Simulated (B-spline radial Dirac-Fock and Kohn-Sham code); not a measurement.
Auger decay of the M3 hole in Fm²⁺

System: fermium as Fm²⁺ in the configuration 1s2 2s2 2p6 3s2 3p6 3d10 4s2 4p6 4d10 4f14 5s2 5p6 5d10 5f12 6s2 6p6, inside a Watson sphere of charge -2 and radius 2.4 Å (a model of the Madelung potential; inside it an electron's potential energy is raised by 12.0 eV).

Input file task.json (cfg lists n, l and occupation; rrms is the nuclear radius in fm):

```json
{"items": [{
  "Z": 100,
  "q": 2,
  "cfg": [[1, 0, 2], [2, 0, 2], [2, 1, 6], [3, 0, 2], [3, 1, 6], [3, 2, 10], [4, 0, 2], [4, 1, 6], [4, 2, 10], [4, 3, 14], [5, 0, 2], [5, 1, 6], [5, 2, 10], [5, 3, 12], [6, 0, 2], [6, 1, 6]],
  "A": 257,
  "rrms": 5.8852,
  "watson": [-2, 2.4],
  "do": ["binding", "quiet", "decay"],
  "holes": ["K", "L1", "L2", "L3", "M1", "M2", "M3", "M4", "M5", "N1", "N2", "N3", "N4", "N5", "N6", "N7"]
}]}
```

Run with: `python xray_run.py task.json out`

Calculated with an atomic code on a B-spline grid, using a relativistic independent-particle model: LDA orbitals of the hole state, radiative multipoles to third order, Auger rates from the Coulomb interaction with a continuum orbital, Dirac-Fock energies. Kinetic energies are configuration averages from the vacuum level; the two-hole energies are estimated from single-hole states.

```csv
transition,kinetic energy (eV),width (meV),share (%)
M3-M4N6,–,62.7,0.5
M3-M5N6,–,2960,24.8
M3-M5N7,–,3590,30.1
M3-M4O3,351.3,149,1.3
M3-M5O1,429.7,348,2.9
M3-M5O2,513.8,384,3.2
M3-M5O3,611.8,347,2.9
M3-M5O4,736.8,119,1.0
M3-M5O5,752.0,180,1.5
M3-M5P1,833.8,66.2,0.6
M3-M5O6,890.7,179,1.5
M3-M5O7,893.1,200,1.7
M3-N1N3,2031.2,91.6,0.8
M3-N2N3,2225.6,120,1.0
M3-N3N3,2601.8,144,1.2
M3-N1N7,–,64.9,0.5
M3-N3N4,2914.4,219,1.8
M3-N3N5,2984.7,280,2.3
M3-N2N7,–,77.2,0.6
M3-N3N6,–,220,1.8
M3-N3N7,–,250,2.1
M3-N4N7,–,72.0,0.6
M3-N6N7,–,268,2.2
M3-N7N7,–,107,0.9
```

A dash stands for an energy that rests on an unreliable hole state.

Coster-Kronig rates are the weakest part of this model and often come out 1.5 to 2.5 times too large. The listed channels hold 88 % of the non-radiative rate. Summed by principal shells, of 11.9 eV in all: MMN 55.9 %, MNN 18.4 %, MMO 17.8 %, MNO 5.3 %, MMP 1.8 %, MNP 0.4 %.
